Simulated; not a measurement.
Reactions of CH8AlBGe (`C[B]([AlH2])[GeH3]`).

Computed with an electronic-structure code on PBE0-D4/def2-TZVP structures; ΔE is electronic, products minus reactants. CBS: MP2 limit from def2 TZ/QZ plus the TZ coupled-cluster correction, frozen cores. This one scheme is used for every species. Functionals use def2-TZVPP. B3LYP here is the variant with VWN-RPA as its local correlation; programs differ in this. For Ge outer-core shells are correlated without core-valence functions, which leaves a few kJ/mol of doubt a bond. Scalar relativity is left out up to krypton. One conformer a species, not always the lowest. Close contacts that the SMILES don't draw, and that count in the energies: Al···F 2.00 Å in `FC[S][AlH2]`; F···Al 2.07 Å in `C[CH]([AlH2])[SiH2]F`.

```json
{"reaction": "`C[B]([AlH2])[GeH3]` + `FCS` → `FC[S][AlH2]` + `C[BH][GeH3]`", "CCSD(T)/CBS(def2) (kJ/mol)": "?"}
{"reaction": "`C[B]([AlH2])[GeH3]` + tert-butanol → `CC(C)(C)[O][AlH2]` + `C[BH][GeH3]`", "CCSD(T)/CBS(def2) (kJ/mol)": "?"}
{"reaction": "`C[B]([AlH2])[GeH3]` + `[Cl][GeH2][Cl]` → `[Cl][GeH]([Cl])[GeH3]` + `C[BH][AlH2]`", "CCSD(T)/CBS(def2) (kJ/mol)": "-32"}
{"reaction": "`C[B]([AlH2])[GeH3]` + `CO[SiH2]N` → `CO[SiH2][NH][GeH3]` + `C[BH][AlH2]`", "CCSD(T)/CBS(def2) (kJ/mol)": "-2"}
{"reaction": "`C[B]([AlH2])[GeH3]` + `CC[SiH2]F` → `C[CH]([AlH2])[SiH2]F` + `C[BH][GeH3]`", "CCSD(T)/CBS(def2) (kJ/mol)": "-43"}
{"reaction": "`C[B]([AlH2])[GeH3]` + `[SiH3]S` → `[SiH3][S][GeH3]` + `C[BH][AlH2]`", "CCSD(T)/CBS(def2) (kJ/mol)": "-46"}
{"reaction": "`C[B]([AlH2])[GeH3]` + `F[SiH]1CN1` → `F[SiH]1C[N]1[GeH3]` + `C[BH][AlH2]`", "CCSD(T)/CBS(def2) (kJ/mol)": "-20"}
{"reaction": "`C[B]([AlH2])[GeH3]` + `OC[SiH2][SiH3]` → `[AlH2][O]C[SiH2][SiH3]` + `C[BH][GeH3]`", "CCSD(T)/CBS(def2) (kJ/mol)": "-166"}
{"reaction": "`C[B]([AlH2])[GeH3]` + `C[SiH2]N` → `C[SiH2][NH][GeH3]` + `C[BH][AlH2]`", "CCSD(T)/CBS(def2) (kJ/mol)": "?"}
{"reaction": "`C[B]([AlH2])[GeH3]` + dimethyl carbonate → `CCOC(=O)OC` + `[AlH2][BH][GeH3]`", "CCSD(T)/CBS(def2) (kJ/mol)": "30"}
```

Question: Fill in the missing values. (Best estimate.)

Answer: The calculation gave: `C[B]([AlH2])[GeH3]` + `FCS` → `FC[S][AlH2]` + `C[BH][GeH3]`: -149.5 kJ/mol; `C[B]([AlH2])[GeH3]` + tert-butanol → `CC(C)(C)[O][AlH2]` + `C[BH][GeH3]`: -163.0 kJ/mol; `C[B]([AlH2])[GeH3]` + `C[SiH2]N` → `C[SiH2][NH][GeH3]` + `C[BH][AlH2]`: -5.6 kJ/mol.

Largest T1 diagnostic: 0.014, for `[AlH2][O]C[SiH2][SiH3]`.

Wall times of runs on species here (5 to 17 atoms): PBE0-D4/def2-TZVPP single point (24 runs), 1 to 15 s each on 2 to 4 threads, plus one NVIDIA H100 GPU for 3 of the runs; PBE0-D4/def2-TZVP relaxation (24 runs), 6 s to 2.8 min each on 2 to 4 threads, plus one NVIDIA H100 GPU for 5 of the runs; CCSD(T)/def2-TZVPP single point (24 runs), 7.5 s to 17 min each on 2 to 4 threads, plus one NVIDIA H100 GPU for 5 of the runs; PBE0-D4/def2-TZVP vibrational analysis (15 runs), 28 s to 2.9 min each on 2 to 4 threads, plus one NVIDIA H100 GPU for one of the runs. They ran on various AMD EPYC, Arm Neoverse and Intel Xeon processors (where recorded). Some hosts and some GPUs were shared with other jobs. The program was a development build.
